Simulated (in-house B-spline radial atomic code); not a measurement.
Configurations of Am5+, with energies counted from [Rn] 5f4. All numbers are computed (Dirac-Hartree-Fock, average of configuration; Fermi nucleus of rms radius 5.9048 fm) with an all-electron radial atomic-structure program (B-spline basis), not measured. Energies include first-order Breit, QED and recoil terms.

Occupations are held fixed; configurations that lie above the ionisation limit could autoionise.

```
                  configuration  E - E(ref) (eV)  highest orbital  its <r> (bohr)
                   [Rn] 5f3 7p1           29.192            7p3/2           3.331
                  [Rn] 5f3 10s1           54.609           10s1/2           10.07
[Xe] 4f14 5d10 5f4 6s2 6p5 10s1           70.827           10s1/2            10.1
 [Xe] 4f14 5d10 5f4 6s2 6p5 8g1           75.151            8g7/2           13.78
  [Xe] 4f14 5d9 5f4 6s2 6p6 7s1           139.36            7s1/2           2.735
  [Xe] 4f14 5d9 5f4 6s2 6p6 9s1           168.54            9s1/2           7.129
  [Xe] 4f14 5d9 5f4 6s2 6p6 7g1           175.58            7g7/2           10.07
```

(1) Order these further configurations by energy, lowest first.
A. [Rn] 5f3 6g1
B. [Xe] 4f14 5d9 5f4 6s2 6p6 6g1
C. [Xe] 4f14 5d10 5f4 6s2 6p5 9s1
D. [Rn] 5f3 9g1
E. [Xe] 4f14 5d9 5f4 6s2 6p6 7p1

(2) How far above the reference does [Xe] 4f14 5d10 5f5 6s2 6p5 lie?

(3) How far above the reference does [Xe] 4f14 5d10 5f4 6s2 6p5 6g1 lie?

(4) How far above the reference does [Rn] 5f3 10g1 lie?

Answers

(1) A (52.863 eV), D (60.622 eV), C (65.774 eV), E (148.12 eV), B (171.89 eV).

(2) 18.694 eV; its least bound orbital is 5f7/2 with <r> = 1.158 bohr.

(3) 69.06 eV; its least bound orbital is 6g7/2 with <r> = 6.978 bohr.

(4) 61.811 eV; its least bound orbital is 10g7/2 with <r> = 22.56 bohr.

Cost: 16 timed runs behind this took 1.2 to 6.8 s of wall time each (median 3.2 s), on one thread (processor not recorded).
